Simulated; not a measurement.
Polarisability of the dubnium ion Db+, [Rn] 5f14 6d2 7s2, at imaginary frequency. Calculated with a radial shooting solver on a logarithmic mesh with Libxc functionals: scalar-relativistic Kohn-Sham, LDA (Slater exchange, Perdew-Wang correlation), spin-polarised, spherical densities, finite nucleus; open shells are filled with parallel spins first (spin-orbit coupling, left out, can overturn this in heavy ions); Fermi nuclear charge, rms radius 5.96 fm (estimated from 0.836 A^(1/3) + 0.57 fm). Response by self-consistent Sternheimer equations with the Hartree and adiabatic LDA kernel, the relativistic mass of each level held fixed and spin-orbit coupling left out.

| w (hartree) | alpha1(iw) (bohr^3) |
|---|---|
| 0.00266 | 39.37 |
| 0.0143 | 39.28 |
| 0.0360 | 38.78 |
| 0.0697 | 37.27 |
| 0.118 | 34.08 |
| 0.186 | 29.00 |
| 0.280 | 22.68 |
| 0.413 | 16.42 |
| 0.605 | 11.22 |
| 0.892 | 7.361 |
| 1.35 | 4.631 |
| 2.12 | 2.719 |
| 3.59 | 1.402 |
| 6.94 | 0.5567 |
| 17.5 | 0.1265 |

Static values: alpha1 = 39.38 bohr^3 (5.835 angstrom^3; uncoupled 73.33). C6 = 420.8, triple-dipole C9 = 11320 atomic units. One-pole (London) frequency 4 C6 / (3 alpha1^2) = 0.362 hartree, against 0.418 for minus the highest occupied eigenvalue.

Cost: the run behind this took 4.3 s of wall time on one thread (processor not recorded).
